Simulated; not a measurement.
Bonds to the group Y in Y-Sb(OH)2. Isolated molecules, 0 K electronic values unless said otherwise. Each species was relaxed from one start; no search for lower structures was made at this level. In the def2 sets, heavy atoms carry core potentials. Strings in code marks are SMILES.

Calculation: CAM-B3LYP-D3(BJ)/def2-TZVP // B3LYP-D3(BJ)/def2-SVP.

A: Y = cyclopentyl (`[OH][Sb]([OH])[CH]1CCCC1`)
B: Y = 2,2,2-trifluoroethyl (`[OH][Sb]([CH2]C(F)(F)F)[OH]`)
C: Y = n-butyl (`CCC[CH2][Sb]([OH])[OH]`)
D: Y = but-3-enyl (`[Sb]([OH])([OH])[CH2]CC=C`)
E: Y = ethyl (`C[CH2][Sb]([OH])[OH]`)
F: Y = allyl

Task: Pick the species with the lowest HOMO–LUMO gap.

Result: F (7.88 eV); next is A (8.20 eV).
